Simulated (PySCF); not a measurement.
H₁₀NSi₃, SMILES [SiH3][NH+]([SiH3])[SiH3], charge +1. Heavy atoms are numbered as in [SiH3:1][NH+:2]([SiH3:3])[SiH3:4]. Hydrogens are named by the atom that carries them.

Geometry: PBE0-D3(BJ)/def2-SVP. The isomer is the one that the SMILES or the coordinates give; other isomers of the formula were not compared.

Computed with PBE/def2-TZVP in PySCF.

ESP charges are fitted to the potential on shells at 1.4 to 2.0 van der Waals radii. Atomic charges (e), one atom of each kind:

| atom | ESP fit | IAO | Löwdin | meta-Löwdin | Mulliken |
|---|---|---|---|---|---|
| Si1 (SiH3) | 0.42 | 0.67 | 0.30 | 0.55 | 0.16 |
| N2 (NH) | -0.98 | -0.78 | -0.14 | -0.62 | -0.31 |
| H on Si1 | 0.01 | -0.06 | 0.00 | -0.03 | 0.06 |
| H on N2 | 0.55 | 0.30 | 0.22 | 0.27 | 0.28 |

Computed Mayer and Wiberg (Löwdin basis) orders of the bonds:
```csv
bond,Mayer,Wiberg
Si1–N2,0.83,1.06
N2–Si3,0.83,1.06
N2–Si4,0.83,1.06
```
